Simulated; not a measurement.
trans-[CrF2(en)2]+ (C₄H₁₆CrF₂N₄⁺): single points at one geometry.

```yaml
crystal:
  periodic: [false, false, false]
  atoms:
    - {symbol: C, position_ang: [2.478885, 1.499470, -0.336770]}
    - {symbol: C, position_ang: [1.510672, 2.474896, 0.320545]}
    - {symbol: C, position_ang: [-2.481396, -1.499576, -0.318241]}
    - {symbol: C, position_ang: [-1.508132, -2.474715, 0.332003]}
    - {symbol: Cr, position_ang: [0.000086, -0.000159, 0.000828]}
    - {symbol: F, position_ang: [0.006840, -0.000879, 1.839548]}
    - {symbol: F, position_ang: [-0.006879, 0.000589, -1.838063]}
    - {symbol: N, position_ang: [2.096179, 0.123128, 0.064039]}
    - {symbol: N, position_ang: [0.130666, 2.095274, -0.070533]}
    - {symbol: N, position_ang: [-2.095533, -0.123003, 0.078834]}
    - {symbol: N, position_ang: [-0.131219, -2.095508, -0.070266]}
    - {symbol: H, position_ang: [2.324815, -0.050714, 1.056238]}
    - {symbol: H, position_ang: [2.595266, -0.572625, -0.507386]}
    - {symbol: H, position_ang: [3.528084, 1.742877, -0.066607]}
    - {symbol: H, position_ang: [2.388676, 1.555961, -1.441254]}
    - {symbol: H, position_ang: [1.573086, 2.390732, 1.425190]}
    - {symbol: H, position_ang: [1.756479, 3.521664, 0.043243]}
    - {symbol: H, position_ang: [-0.048219, 2.320810, -1.062532]}
    - {symbol: H, position_ang: [-0.559975, 2.598734, 0.503250]}
    - {symbol: H, position_ang: [-2.317750, 0.051797, 1.072294]}
    - {symbol: H, position_ang: [-2.597926, 0.572330, -0.490179]}
    - {symbol: H, position_ang: [-3.528470, -1.742765, -0.039777]}
    - {symbol: H, position_ang: [-2.399859, -1.556679, -1.423368]}
    - {symbol: H, position_ang: [-1.561675, -2.389687, 1.437042]}
    - {symbol: H, position_ang: [-1.756275, -3.521644, 0.057392]}
    - {symbol: H, position_ang: [0.039713, -2.321330, -1.063596]}
    - {symbol: H, position_ang: [0.563871, -2.598985, 0.498108]}
basis:
  gaussian: {orbitals: def2-TZVP, fitting: {mean_field: def2-universal-jkfit}, initial_orbitals: start.molden}
total_charge: 1
magnetization: {spin_polarized: true, initial_magnetization: 3}
hamiltonian: {xc: r2scan, dispersion: d4}
scf: {omitted_lower_state_checks: [starts]}
output: {orbitals: {seedname: orbitals}}
```

The file start.molden holds the orbitals of an earlier run on this structure, at another level or in another basis.

```sh
$ dft run in.yaml --threads 2 --pin off --events-out ev --progress --plain --max-ram 22528MiB --backend cuda --devices 0, --max-vram 18GiB
```

Output, abridged:

```
Functional definition: r2SCAN
1314 factors; integrals over basis functions are off by at most 1.6e0 eV
mean field evaluation 1: about -44223.1529 eV, gradient 5.9e0 eV
mean field evaluation 2: about -44223.2801 eV, gradient 1.5e-1 eV
mean field evaluation 4: about -44223.3040 eV, gradient 5.2e-4 eV
mean field -44223.30395310 eV, -1625.1764446445 hartree, gradient 1.5e-5 eV, S^2 3.766722; 0 other end points of the search recorded, 0 dependent functions left out
reference -44223.30397690 eV, -1625.1764455190 hartree; 56, 53 occupied and 395, 398 virtual orbitals, 1314 factors
Total energy: -44223.51800271 eV, -1625.1843108224 hartree
Checks for a lower state left out: starts
```

It took 6 s on 2 threads of AMD EPYC 7R13 on a shared host and a share (18 GiB) of an NVIDIA H100 80GB HBM3, peak host memory 1.1 GiB.

The first input with `hamiltonian: {xc: pbe0, dispersion: d4}` (abridged; 3.4 s):

```
Functional definition: PBE0
mean field -44208.44497391 eV, -1624.6303872309 hartree, gradient 2.7e-5 eV, S^2 3.769592
Total energy: -44209.11122676 eV, -1624.6548715714 hartree
Checks for a lower state left out: starts
```

As the first input, with `hamiltonian: {xc: {name: BHLYP}, dispersion: d4}` (abridged; 4.8 s):

```
Functional definition: BHLYP
mean field -44222.15299065 eV, -1625.1341475544 hartree, gradient 2.2e-5 eV, S^2 3.764017
Total energy: -44223.06486065 eV, -1625.1676581589 hartree
Checks for a lower state left out: starts
```

First input, but with `hamiltonian: {xc: pbe, dispersion: d4}`, `output: {forces: true, orbitals: {seedname: orbitals}}` (abridged; 5.5 s):

```
Functional definition: PBE
mean field -44207.03861750 eV, -1624.5787045862 hartree, gradient 2.0e-5 eV, S^2 3.768329
Total energy: -44207.81927884 eV, -1624.6073933613 hartree
Atom 0 force     0.230533     0.239140    -0.238233 eV/Å
Atom 1 force     0.241858     0.231510     0.235859 eV/Å
Atom 2 force    -0.232055    -0.239364    -0.236301 eV/Å
Atom 3 force    -0.239765    -0.231262     0.237832 eV/Å
Atom 4 force    -0.000183     0.000156    -0.002007 eV/Å
Atom 5 force     0.001735     0.000084     0.495135 eV/Å
Atom 6 force    -0.001559    -0.000133    -0.493724 eV/Å
Atom 7 force     0.138877    -0.268983     0.139307 eV/Å
Atom 8 force    -0.268895     0.138924    -0.137702 eV/Å
Atom 9 force    -0.137509     0.268019     0.138989 eV/Å
Atom 10 force     0.267515    -0.138961    -0.139573 eV/Å
Atom 11 force     0.002034     0.066893    -0.229921 eV/Å
Atom 12 force    -0.088455     0.197747     0.112906 eV/Å
Atom 13 force    -0.300067    -0.074617    -0.048216 eV/Å
Atom 14 force     0.031589    -0.019085     0.300445 eV/Å
Atom 15 force    -0.021010     0.029437    -0.300462 eV/Å
Atom 16 force    -0.075483    -0.299363     0.050383 eV/Å
Atom 17 force     0.068010     0.002707     0.229476 eV/Å
Atom 18 force     0.196715    -0.089201    -0.114228 eV/Å
Atom 19 force    -0.003472    -0.066684    -0.229530 eV/Å
Atom 20 force     0.088387    -0.197001     0.113298 eV/Å
Atom 21 force     0.299692     0.074591    -0.050644 eV/Å
Atom 22 force    -0.029074     0.019277     0.300713 eV/Å
Atom 23 force     0.018388    -0.030031    -0.300515 eV/Å
Atom 24 force     0.075983     0.299449     0.049549 eV/Å
Atom 25 force    -0.066178    -0.002348     0.229959 eV/Å
Atom 26 force    -0.197613     0.089097    -0.112795 eV/Å
Dipole moment:    -0.000067     0.000110    -0.000295 e Å
Checks for a lower state left out: starts
```

The first input with `gaussian: {orbitals: def2-SVP, initial_orbitals: start.molden}`, `hamiltonian: {xc: pbe0, dispersion: d4}` (abridged; 5.5 s):

```
Functional definition: PBE0
mean field -44186.44917771 eV, -1623.8220566300 hartree, gradient 5.3e-5 eV, S^2 3.771266
Total energy: -44187.11545306 eV, -1623.8465417975 hartree
Checks for a lower state left out: starts
```

Geometry: PBE-D4/def2-SVP.

Single mean-field runs in def2-TZVP are fitted with def2-universal-jkfit.
